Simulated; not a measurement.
Consider the substitution at a C–Si bond: `CC(F)[SiH2][CH2][InH2]` + NH₃ → `CC(N)F` + `[SiH3][CH2][InH2]`.

Computed with an electronic-structure code on PBE0-D4/def2-TZVP structures; ΔE is electronic, products minus reactants. CCSD(T)/CBS adds triple-zeta CCSD(T) − MP2 to the extrapolated MP2 energy (def2 sets, frozen cores). This one scheme is used for every species. Functionals use def2-TZVPP. def2 core potentials past Kr. For In outer-core shells are correlated without core-valence functions, which leaves a few kJ/mol of doubt a bond. One conformer a species, not always the lowest. Close contacts that the SMILES don't draw, and that count in the energies: In···F 2.49 Å in `CC(F)[SiH2][CH2][InH2]`.

`CC(F)[SiH2][CH2][InH2]`:

Cartesian coordinates in Å:
```
C -0.288 1.856 0.727
C 0.060 0.480 1.227
F 1.414 0.198 0.820
Si -1.006 -0.943 0.519
C -0.544 -1.146 -1.257
In 1.604 -0.791 -1.460
H 0.426 2.600 1.089
H -1.282 2.130 1.090
H -0.303 1.896 -0.365
H 0.098 0.461 2.319
H -0.680 -2.166 1.302
H -2.423 -0.567 0.797
H -1.080 -0.443 -1.898
H -0.771 -2.162 -1.589
H 2.082 0.661 -2.261
H 2.693 -2.064 -1.060
```

NH₃:

```xyz
4

N     0.112   -0.166   -0.198
H    -0.182    0.725   -0.578
H    -0.702   -0.588    0.232
H     0.772    0.030    0.544
```

`CC(N)F`:

```xyz
10

C    -0.328    0.846   -0.705
C     0.504   -0.116    0.101
N    -0.229   -1.253    0.494
F     1.011    0.597    1.213
H    -1.204    1.157   -0.130
H    -0.664    0.369   -1.627
H     0.254    1.734   -0.952
H     1.392   -0.439   -0.450
H    -1.062   -1.003    1.011
H     0.326   -1.892    1.045
```

`[SiH3][CH2][InH2]`:

Cartesian coordinates in Å:
```
Si -0.332 0.874 -1.164
C 0.717 -0.350 -0.236
In -0.108 -0.874 1.691
H 0.235 1.241 -2.493
H -0.486 2.130 -0.376
H -1.698 0.322 -1.391
H 1.713 0.073 -0.080
H 0.816 -1.264 -0.828
H -1.188 -2.214 1.805
H 0.331 0.062 3.073
```

```json
{"level": "CAM-B3LYP", "ΔE (kJ/mol)": "22.2"}
{"level": "CCSD/CBS(def2)", "ΔE (kJ/mol)": "40.1"}
```

Problem. What does CCSD(T)/CBS give? (An estimate is asked.)

Solution. The calculation gave: +43.7 kJ/mol. The listed levels differ from it by -21.5, -3.6 kJ/mol.

Largest T1 diagnostic among the species: 0.013.

At CCSD(T), def2-SVP lies −21.4 kJ/mol from the extrapolated value and def2-TZVPP −7.8 kJ/mol. The D4 term adds +15.1 kJ/mol with B3LYP and +8.7 kJ/mol with PBE0; it sums over pairs of atoms, weighted by their polarisabilities, and B3LYP, whose exchange is more repulsive, gets the larger term.

B3LYP here is the variant with VWN-RPA as its local correlation; programs differ in this.

CCSD(T)/CBS has its own doubt, a few kJ/mol and more with outer-core shells, so smaller differences from it don't rank the levels.

Wall-clock times of runs on species here (4 to 16 atoms): PBE0-D4/def2-TZVPP single point (4 runs), 0.46 to 4.9 s each on 2 threads, plus one NVIDIA H100 GPU for one of the runs; CCSD(T)/def2-SVP single point (4 runs), 0.51 to 6 s each on 2 threads, plus one NVIDIA H100 GPU for one of the runs; PBE0-D4/def2-TZVP relaxation (4 runs), 2.4 to 96 s each on 2 threads, plus one NVIDIA H100 GPU for one of the runs; CCSD(T)/def2-TZVPP single point (4 runs), 1.6 s to 2.7 min each on 2 threads, plus one NVIDIA H100 GPU for one of the runs; PBE0-D4/def2-TZVP vibrational analysis (4 runs), 7.5 s to 3.3 min each on 2 threads, plus one NVIDIA H100 GPU for one of the runs. They ran on various AMD EPYC and Arm Neoverse processors. The hosts and some GPUs were shared with other jobs. The program was a development build.
